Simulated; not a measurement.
Reaction (redistribution): `NC[SiH2]S` + `O[SiH2][CH2][SnH3]` → `O[SiH2]C[SiH2]S` + `N[CH2][SnH3]`

Computed with an electronic-structure code on PBE0-D4/def2-TZVP structures; ΔE is electronic, products minus reactants. CCSD(T)/CBS is the MP2 limit (def2-TZVPP, def2-QZVPP) plus CCSD(T) − MP2 in def2-TZVPP, frozen cores. DFT in def2-TZVPP. B3LYP here is the variant with VWN-RPA as its local correlation; programs differ in this. Elements past krypton have def2 core potentials. For Sn outer-core shells are correlated without core-valence functions, which leaves a few kJ/mol of doubt a bond. One conformer a species, not always the lowest.

`NC[SiH2]S`:

Z-matrix (Å, degrees):
```
C
Si 1 1.880
N 1 1.458 2 108.3
H 1 1.101 2 110.5 3 -127.3
H 1 1.095 2 106.8 3 117.5
S 2 2.143 1 112.3 3 173.9
H 2 1.482 1 111.3 3 -69.3
H 2 1.490 1 108.5 3 51.4
H 3 1.012 1 111.6 2 172.7
H 3 1.012 1 111.1 2 -67.6
H 6 1.344 2 94.8 1 -64.0
```

`O[SiH2][CH2][SnH3]`:

Cartesian coordinates in Å:
```
O -0.404 1.919 -1.114
Si 0.671 0.674 -1.247
C 0.939 -0.180 0.382
Sn -0.873 -0.989 1.205
H -1.301 1.698 -0.860
H 0.191 -0.342 -2.229
H 1.915 1.302 -1.757
H 1.642 -1.011 0.266
H 1.357 0.515 1.114
H -2.205 -0.070 0.634
H -1.078 -2.605 0.697
H -0.853 -0.911 2.909
```

`O[SiH2]C[SiH2]S`:

```xyz
13

O     1.381    1.901    1.874
Si    1.338    0.809    0.639
C    -0.371    0.111    0.356
Si   -0.474   -1.222   -0.946
S    -2.416   -2.117   -1.083
H     0.950    2.746    1.744
H     1.811    1.433   -0.629
H     2.267   -0.271    1.045
H    -1.047    0.925    0.065
H    -0.745   -0.300    1.300
H    -0.079   -0.661   -2.265
H     0.414   -2.363   -0.610
H    -3.029   -0.992   -1.489
```

`N[CH2][SnH3]`:

Cartesian coordinates in Å:
```
N 0.214 -0.884 -1.315
C -0.628 0.021 -0.547
Sn 0.448 0.686 1.200
H 0.405 -1.733 -0.799
H -0.237 -1.157 -2.180
H -0.827 0.916 -1.143
H -1.601 -0.386 -0.239
H 1.123 -0.689 1.965
H -0.602 1.472 2.300
H 1.704 1.753 0.757
```

```json
{"level": "PBE-D4", "ΔE (kJ/mol)": "3.1", "difference from CCSD(T)/CBS": "-3.0"}
{"level": "B3LYP-D4", "ΔE (kJ/mol)": "3.8", "difference from CCSD(T)/CBS": "-2.3"}
{"level": "ωB97X-V", "ΔE (kJ/mol)": "4.4", "difference from CCSD(T)/CBS": "-1.7"}
{"level": "ωB97M-V", "ΔE (kJ/mol)": "4.7", "difference from CCSD(T)/CBS": "-1.4"}
{"level": "PBE", "ΔE (kJ/mol)": "2.1", "difference from CCSD(T)/CBS": "-4.0"}
{"level": "HF/def2-TZVPP", "ΔE (kJ/mol)": "4.3", "difference from CCSD(T)/CBS": "-1.8"}
{"level": "CCSD/def2-TZVPP", "ΔE (kJ/mol)": "4.6", "difference from CCSD(T)/CBS": "-1.5"}
{"level": "CCSD(T)/def2-TZVPP", "ΔE (kJ/mol)": "4.7", "difference from CCSD(T)/CBS": "-1.4"}
{"level": "HF/CBS(def2)", "ΔE (kJ/mol)": "4.5", "difference from CCSD(T)/CBS": "-1.6"}
{"level": "MP2/CBS(def2)", "ΔE (kJ/mol)": "6.2", "difference from CCSD(T)/CBS": "0.1"}
{"level": "CCSD(T)/CBS", "ΔE (kJ/mol)": "6.1", "difference from CCSD(T)/CBS": "0"}
```

Largest T1 diagnostic among the species: 0.012.

CCSD(T)/CBS has its own doubt, a few kJ/mol and more with outer-core shells, so smaller differences from it don't rank the levels.

Wall-clock times of runs on species here (10 to 13 atoms): PBE-D4/def2-TZVPP single point (4 runs), 2 to 3.7 s each on 2 to 4 threads; B3LYP-D4/def2-TZVPP single point (4 runs), 3.9 to 8 s each on 2 to 4 threads; B97M-V/def2-TZVPP single point, 9 s on 2 threads; wB97M-V/def2-TZVPP single point (4 runs), 8 to 18 s each on 2 to 4 threads; PBE0-D4/def2-TZVP relaxation (4 runs), 22 to 73 s each on 2 to 4 threads; PBE0-D4/def2-TZVP vibrational analysis, 2 min on 2 threads. They ran on various Arm Neoverse and Intel Xeon processors. The hosts were shared, so the times are rough. The program was a development build.
